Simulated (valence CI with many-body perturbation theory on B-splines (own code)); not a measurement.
Bk73+: key properties

Computed by configuration interaction combined with many-body perturbation theory (CI+MBPT): six valence electrons over a frozen Dirac-Fock core [Ar], a basis of 7 s, 7 p, 8 d, 6 f, 4 g, 1 h functions for each j, with the one-electron correlation potential Σ1, the two-electron term Σ2, the three-electron term Σ3, Breit, model QED; selected CI, second order for the rest (own B-spline code, finite nucleus).

No measured spectrum was set against this ion. As an estimate, large intervals hold to a few tenths of a per cent, small ones and those within an open d or f shell to about a per cent. Among the levels kept, up to 1200 cm⁻¹ of a level comes from second order outside the variational space, and about a tenth of that is noise between levels of different J, which matters for small intervals. The list stops below the first excitations out of the core. Only levels of the ground parity were solved; by the run's estimate the other parity begins above the list, which can be wrong where configurations are misplaced.

Levels are named by their leading jj configuration (3d3/2^4 stands for four electrons in 3d with j = 3/2), which in mixed levels can hold well under half, so a name can repeat and another be missing.

Rates and lifetimes use the calculated energies. Strong lines usually hold to 10 to 20 %, long lifetimes can be off by a factor of two.

(1) What is the ground level?

(2) Name the longest-lived excited levels whose lifetime is computed, and their main decay.

(3) What is the ionisation energy?

(4) How well does LS coupling describe the low levels?

## Answers

(1) (3d3/2^4 3d5/2^2) J=4, composition 43 % 3d⁶ ³F + 23 % 3d⁶ ⁵D + 17 % 3d⁶ ¹G, g = 1.197.

(2) (3d3/2^4 3d5/2^2) J=2 at 12.48 eV lives 14.0 s, mostly by E2 to (3d3/2^4 3d5/2^2) J=4; (3d3/2^4 3d5/2^2) J=0 at 42.18 eV lives 47.0 ms, mostly by E2 to (3d3/2^4 3d5/2^2) J=2; (3d3/2^3 3d5/2^3) J=6 at 252.14 eV lives 128 μs, mostly by E2 to (3d3/2^4 3d5/2^2) J=4.

(3) 9239.8 eV; NIST lists 9240 ± 90 eV (theoretical).

(4) Among the lowest 15 levels the leading LS term, summed over configurations, holds 50 % on average. For single configurations the figures are 50 % in LS and 99 % in jj coupling. Terms mix most in the J = 2 level at 291.11 eV, where the leading one holds 31 %.

Run time: the calculation behind this took 4.4 min of wall time on one thread of Arm Neoverse N1. The host was shared with other jobs, which can slow a run.
